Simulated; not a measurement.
Values are calculated unless marked as measured or tabulated.
Species: Lu2+. Configuration: [Xe] 4f14 6s1. Level of theory: Dirac Kohn-Sham, RPBE, spin-unpolarised, spherical densities, finite nucleus; Fermi nuclear charge, rms radius 5.37 fm (a radial shooting solver on a logarithmic mesh with Libxc functionals).

Spin-orbit splittings of the eigenvalues, e(l+1/2) - e(l-1/2), with zeta = 2 splitting/(2l+1) and mean radii in bohr:

| shell | occ. | splitting (eV) | zeta (eV) | <r> j=l-1/2 | <r> j=l+1/2 |
|---|---|---|---|---|---|
| 2p | 6 | 1117 | 744.9 | 0.06741 | 0.07502 |
| 3p | 6 | 238.4 | 158.9 | 0.2020 | 0.2162 |
| 3d | 10 | 52.04 | 20.82 | 0.1898 | 0.1942 |
| 4p | 6 | 54.18 | 36.12 | 0.4850 | 0.5177 |
| 4d | 10 | 9.891 | 3.956 | 0.5410 | 0.5525 |
| 4f | 14 | 1.526 | 0.4359 | 0.7114 | 0.7262 |
| 5p | 6 | 7.003 | 4.669 | 1.304 | 1.410 |
| 5d | 0 | 0.5182 | 0.2073 | 2.145 | 2.205 |
| 6p | 0 | 0.8003 | 0.5335 | 3.695 | 3.919 |

The run behind this took 0.17 s of wall time on one thread (processor not recorded).
